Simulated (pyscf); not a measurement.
Multi-bond step: H₂B–CH₂–CH₃ -> H₂B–CH₂–CH₃

Gas phase, singlet surface, charge 0. Bonds broken: C1–H4, C2–B3, B3–H9. Bonds formed: C1–B3, C2–H9, B3–H4. Optimised with ωB97X-D3(BJ)/def2-SVP in PySCF. MP2 and CC: frozen core, UHF for open shells. ΔMP2 is the change of the MP2 total energy from the triple- to the quadruple-zeta basis.

Transition state (Å):

```xyz
10

C      0.5086    -0.1950     0.0777
C     -0.1376    -0.8213     1.1170
B     -1.1042     0.6334     0.4873
H     -0.5337     1.6609     0.1631
H      0.3450    -0.5014    -0.9575
H      1.3641     0.4570     0.2653
H     -0.8315    -1.6451     0.9382
H      0.1943    -0.6757     2.1468
H     -1.4339     0.8162     1.6456
H     -1.9520     0.2205    -0.2726
```

One imaginary mode, 166i cm⁻¹; descent along it reached the two sides named, in the forms told below.

```json
[
 {"bond": "C1–H4", "change": "breaks", "reactant side (Å)": "1.115", "saddle": "2.130", "product side": "2.404"},
 {"bond": "C2–B3", "change": "breaks", "reactant side (Å)": "1.554", "saddle": "1.857", "product side": "2.217"},
 {"bond": "B3–H9", "change": "breaks", "reactant side (Å)": "1.212", "saddle": "1.218", "product side": "2.081"},
 {"bond": "C1–B3", "change": "forms", "reactant side (Å)": "2.217", "saddle": "1.859", "product side": "1.554"},
 {"bond": "C2–H9", "change": "forms", "reactant side (Å)": "2.403", "saddle": "2.154", "product side": "1.115"},
 {"bond": "B3–H4", "change": "forms", "reactant side (Å)": "2.081", "saddle": "1.219", "product side": "1.212"}
]
```

Electronic energies relative to the reactant's lowest minimum found (kJ/mol):

| level | barrier | reaction energy | reverse barrier |
|---|---|---|---|
| ωB97X-D3(BJ)/def2-TZVP | 103.7 | 0.0 | 103.7 |
| PBE/def2-TZVP | 70.5 | 0.0 | 70.5 |
| r²SCAN/def2-TZVP | 80.8 | 0.0 | 80.8 |
| B3LYP-D3(BJ)/def2-TZVP | 96.3 | 0.0 | 96.3 |
| PBE0-D3(BJ)/def2-TZVP | 86.8 | 0.0 | 86.8 |
| M06-2X/def2-TZVP | 92.4 | 0.0 | 92.4 |
| ωB97M-D3(BJ)/def2-TZVP | 95.4 | 0.0 | 95.4 |
| HF/def2-TZVP | 154.2 | 0.0 | 154.2 |
| MP2/def2-QZVPP | 95.2 | 0.0 | 95.2 |
| CCSD/def2-TZVPP | 109.9 | 0.0 | 109.9 |
| CCSD(T)/def2-TZVPP | 98.9 | 0.0 | 98.9 |
| CCSD(T)/def2-TZVPP + ΔMP2(QZVPP) | 99.0 | 0.0 | 99.0 |

With CCSD(T)/def2-TZVPP + ΔMP2(QZVPP) energies and thermal terms (ideal gas, 1 atm, RRHO with modes under 100 cm⁻¹ raised to 100, one conformer, R ln 2 for chiral ones without a mode under 150 cm⁻¹), in kJ/mol:

```tsv
T (K)	ΔH‡	ΔG‡	ΔH	ΔG
298	93.0	99.6	0.0	0.0
600	91.0	107.2	0.0	0.0
900	89.3	115.7	0.0	0.0
1200	87.4	124.7	0.0	0.0
```

On the reactant side the descent ends in a point that may be a rotor saddle (no frequency run), 11.6 kJ/mol over the lowest minimum found and 92.1 kJ/mol under the saddle at ωB97X-D3(BJ)/def2-TZVP. On the product side the descent ends in a point that may be a rotor saddle (no frequency run), 11.6 kJ/mol over the lowest minimum found and 92.1 kJ/mol under the saddle at ωB97X-D3(BJ)/def2-TZVP. H₂B–CH₂–CH₃ lies 62.9 kJ/mol over its isomer H₃C–BH–CH₃ (electronic energy, ωB97M-D3(BJ)/def2-TZVP). This is the saddle that the search found; another between the same sides may lie lower. The CCSD(T) − MP2 part came from the unnamed code, without density fitting, on the same reference.
